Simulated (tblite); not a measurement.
Parent: `[CH2:1]=[C:2]([F:3])[SiH:4]1[SiH2:5][O:6][SiH2:7]1` with C1–C2–Si4–Si5 137°, C2H7FOSi3.

The geometries are computed with GFN2-xTB (gas phase). One conformer each, not checked by frequencies here.

```json
{"coordinate of the parent": "C1=C2", "value": "1.322 Å"}
{"coordinate of the parent": "C2–F3", "value": "1.364 Å"}
{"coordinate of the parent": "C2–Si4", "value": "1.894 Å"}
{"coordinate of the parent": "Si4–Si5", "value": "2.354 Å"}
{"coordinate of the parent": "Si5–O6", "value": "1.663 Å"}
{"coordinate of the parent": "O6–Si7", "value": "1.662 Å"}
{"coordinate of the parent": "Si4–Si7", "value": "2.353 Å"}
{"coordinate of the parent": "C1–C2–F3", "value": "118.2°"}
{"coordinate of the parent": "C1–C2–Si4", "value": "128.9°"}
{"coordinate of the parent": "F3–C2–Si4", "value": "112.9°"}
{"coordinate of the parent": "C2–Si4–Si5", "value": "118.1°"}
{"coordinate of the parent": "C2–Si4–Si7", "value": "118.1°"}
{"coordinate of the parent": "Si5–Si4–Si7", "value": "73.6°"}
{"coordinate of the parent": "Si4–Si5–O6", "value": "85.1°"}
{"coordinate of the parent": "Si5–O6–Si7", "value": "116.0°"}
{"coordinate of the parent": "Si4–Si7–O6", "value": "85.1°"}
```

**Question.** How does the shared frame change in `[CH2:1]=[C:2]([F:3])[Si:4]1([CH:5]([F:6])[F:7])[SiH2:8][O:9][SiH2:10]1` with C1–C2–Si4–C5 0°, C2–Si4–C5–F6 58°, C3H7F3OSi3? Atoms pair as C1 = C1, C2 = C2, F3 = F3, Si4 = Si4, Si5 = Si8, O6 = O9, Si7 = Si10 (parent first).

**Answer.** 
```csv
parent,relative,value in the relative,change
C1=C2,C1=C2,1.323 Å,+0.001
C2–F3,C2–F3,1.366 Å,+0.002
C2–Si4,C2–Si4,1.901 Å,+0.007
Si4–Si5,Si4–Si8,2.365 Å,+0.011
Si5–O6,Si8–O9,1.661 Å,-0.002
O6–Si7,O9–Si10,1.661 Å,-0.001
Si4–Si7,Si4–Si10,2.364 Å,+0.011
C1–C2–F3,C1–C2–F3,118.3°,+0.1
C1–C2–Si4,C1–C2–Si4,130.7°,+1.8
F3–C2–Si4,F3–C2–Si4,111.0°,-1.9
C2–Si4–Si5,C2–Si4–Si8,118.1°,0.0
C2–Si4–Si7,C2–Si4–Si10,118.2°,+0.1
Si5–Si4–Si7,Si8–Si4–Si10,74.0°,+0.4
Si4–Si5–O6,Si4–Si8–O9,84.0°,-1.1
Si5–O6–Si7,Si8–O9–Si10,118.0°,+2.0
Si4–Si7–O6,Si4–Si10–O9,84.0°,-1.1
```

Of the parent's bonds, Si4–Si5 and Si4–Si7 change most and about equally (+0.011 Å). Bonds of the relative outside the shared frame: Si4–C5 1.957, C5–F6 1.363, C5–F7 1.363 Å. Point group Cs → Cs.

**Question.** How does the shared frame change in `[CH2:1]=[C:2]([F:3])[Si:4]1([O:5][CH:6]=[O:7])[SiH2:8][O:9][SiH2:10]1` with C1–C2–Si4–O5 1°, C2–Si4–O5–C6 179°, Si4–O5–C6–O7 0°, C3H7FO3Si3? Atoms pair as C1 = C1, C2 = C2, F3 = F3, Si4 = Si4, Si5 = Si8, O6 = O9, Si7 = Si10 (parent first).

**Answer.** 
```tsv
parent	relative	value in the relative	change
C1=C2	C1=C2	1.323 Å	+0.001
C2–F3	C2–F3	1.362 Å	-0.002
C2–Si4	C2–Si4	1.896 Å	+0.002
Si4–Si5	Si4–Si8	2.362 Å	+0.008
Si5–O6	Si8–O9	1.660 Å	-0.003
O6–Si7	O9–Si10	1.660 Å	-0.002
Si4–Si7	Si4–Si10	2.363 Å	+0.010
C1–C2–F3	C1–C2–F3	118.3°	+0.1
C1–C2–Si4	C1–C2–Si4	130.0°	+1.1
F3–C2–Si4	F3–C2–Si4	111.7°	-1.2
C2–Si4–Si5	C2–Si4–Si8	123.7°	+5.6
C2–Si4–Si7	C2–Si4–Si10	123.9°	+5.8
Si5–Si4–Si7	Si8–Si4–Si10	73.7°	+0.1
Si4–Si5–O6	Si4–Si8–O9	84.6°	-0.5
Si5–O6–Si7	Si8–O9–Si10	117.1°	+1.1
Si4–Si7–O6	Si4–Si10–O9	84.5°	-0.6
```

Of the parent's bonds, Si4–Si7 changes most (+0.010 Å). Bonds of the relative outside the shared frame: Si4–O5 1.707, O5–C6 1.302, C6=O7 1.198 Å.

**Question.** How does the shared frame change in `[CH2:1]=[C:2]([F:3])[Si:4]1([CH2:5][SiH3:6])[SiH2:7][O:8][SiH2:9]1` with C1–C2–Si4–C5 3°, C2–Si4–C5–Si6 177°, C3H11FOSi4? Atoms pair as C1 = C1, C2 = C2, F3 = F3, Si4 = Si4, Si5 = Si7, O6 = O8, Si7 = Si9 (parent first).

**Answer.** 
```tsv
parent	relative	value in the relative	change
C1=C2	C1=C2	1.323 Å	+0.001
C2–F3	C2–F3	1.365 Å	+0.001
C2–Si4	C2–Si4	1.907 Å	+0.013
Si4–Si5	Si4–Si7	2.360 Å	+0.006
Si5–O6	Si7–O8	1.661 Å	-0.002
O6–Si7	O8–Si9	1.661 Å	-0.001
Si4–Si7	Si4–Si9	2.360 Å	+0.007
C1–C2–F3	C1–C2–F3	117.8°	-0.4
C1–C2–Si4	C1–C2–Si4	129.8°	+0.9
F3–C2–Si4	F3–C2–Si4	112.3°	-0.6
C2–Si4–Si5	C2–Si4–Si7	114.8°	-3.3
C2–Si4–Si7	C2–Si4–Si9	115.4°	-2.7
Si5–Si4–Si7	Si7–Si4–Si9	73.6°	0.0
Si4–Si5–O6	Si4–Si7–O8	84.7°	-0.4
Si5–O6–Si7	Si7–O8–Si9	116.8°	+0.8
Si4–Si7–O6	Si4–Si9–O8	84.8°	-0.3
```

Of the parent's bonds, C2–Si4 changes most (+0.013 Å). Bonds of the relative outside the shared frame: Si4–C5 1.916, C5–Si6 1.901 Å.

Run times: 4 timed runs behind this (GFN2-xTB geometry optimisation; inputs of 14 to 20 atoms) took 0.47 to 5.7 s of wall time each, on one thread of Arm Neoverse N1 or Arm Neoverse V1. The hosts were shared with other jobs, which can slow a run.
